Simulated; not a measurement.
Compare A (`BC(=C)S`) with its isomer B (`BSC=C`).

Program: an electronic-structure code. Geometries: PBE0-D4/def2-TZVP. ΔE: electronic, gas phase. CCSD(T)/CBS adds triple-zeta CCSD(T) − MP2 to the extrapolated MP2 energy (def2 sets, frozen cores). Functionals use def2-TZVPP. One conformer a species, not always the lowest.

Problem. Which is lower in electronic energy at CCSD(T)/CBS, and by how much? (Best estimate.)

Solution. The calculation gave: B, by 18.8 kcal/mol.

Problem. Give E(B) − E(A) in kcal/mol with r2SCAN-D4, LDA (SPW92), CCSD(T)/def2-TZVPP, ωB97M-V, CCSD(T)/def2-SVP, CCSD/def2-TZVPP, MP2/def2-TZVPP. (Estimate.)

Solution. The program gave: r2SCAN-D4 -19.8, LDA (SPW92) -20.3, CCSD(T)/def2-TZVPP -18.8, ωB97M-V -18.8, CCSD(T)/def2-SVP -20.1, CCSD/def2-TZVPP -18.6, MP2/def2-TZVPP -19.2. None reverses the order clearly.

Problem. Does the order hold for the free energy at 298.15 K (harmonic terms from PBE0-D4)? (Estimate.)

Solution. The calculation gave: Yes: G(B) − G(A) = -17.1 kcal/mol, for one conformer each.

Largest T1 diagnostic: 0.014.

At CCSD(T), def2-SVP lies −1.3 kcal/mol from the extrapolated value and def2-TZVPP −0.0 kcal/mol. In def2-TZVPP, CCSD(T) changes the Hartree–Fock value by −1.5 kcal/mol (the triples alone add −0.3 kcal/mol) and MP2 changes it by −1.9 kcal/mol.

Wall-clock times of runs on species here (9 atoms): CCSD(T)/def2-SVP single point (2 runs), 2.1 to 2.5 s each; PBE0-D4/def2-TZVP vibrational analysis (2 runs), 99 s to 1.8 min each. They ran on 2 threads of AMD EPYC 7B13 or Arm Neoverse V2. The hosts were shared, so the times are rough. The program was a development build.
